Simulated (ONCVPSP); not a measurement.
## Pseudopotential generation for uranium (U): ONCV, PBE, scalar-relativistic.

ONCVPSP 4.0.1 input, shortened (lines: element, Z, core and valence counts, functional; n l f; lmax; l rc ep ncon nbas qcut; lloc lpopt rc5 dvloc0; l nproj debl; icmod fcfact rcfact), PBE, scalar-relativistic:

```
  U 92.00   13    4        4      upf
    1    0    2.00
    2    0    2.00
    2    1    6.00
    3    0    2.00
    3    1    6.00
    3    2   10.00
    4    0    2.00
    4    1    6.00
    4    2   10.00
    4    3   14.00
    5    0    2.00
    5    1    6.00
    5    2   10.00
    5    3    4.00
    6    0    2.00
    6    1    6.00
    7    0    2.00
    3
    0    2.85    0.00    4    7    5.10
    1    2.70    0.00    4    9    4.50
    2    2.20    0.14    4    9    3.80
    3    2.00    0.00    4    8   10.10
    3    5    2.00    0.00
    0    2    0.70
    1    2    2.90
    2    2    0.30
    3    0    0.90
    0    0.00    0.00
```

In the d channel the program set the typed energies aside and used 0.050, 0.350 Ha.

Calculated quality:

```
Cutoffs needed      : 34 Ha and 39 Ha (the cutoffs (Ha) at which the residual kinetic energy of the hardest occupied pseudo-wave falls to 1 and 0.1 mHa per electron)
Ghost test          : ghosts flagged at negative energy: s at -92.5 eV; GHOST(+) flagged for p at 43.3 eV, d at 67.0 eV; a true bound ghost makes a file unfit for plane-wave use
Configuration tests : 4 of 4 tests not solved or not reliable
```

Generation and tests took about 5 s on one core of a shared server CPU.
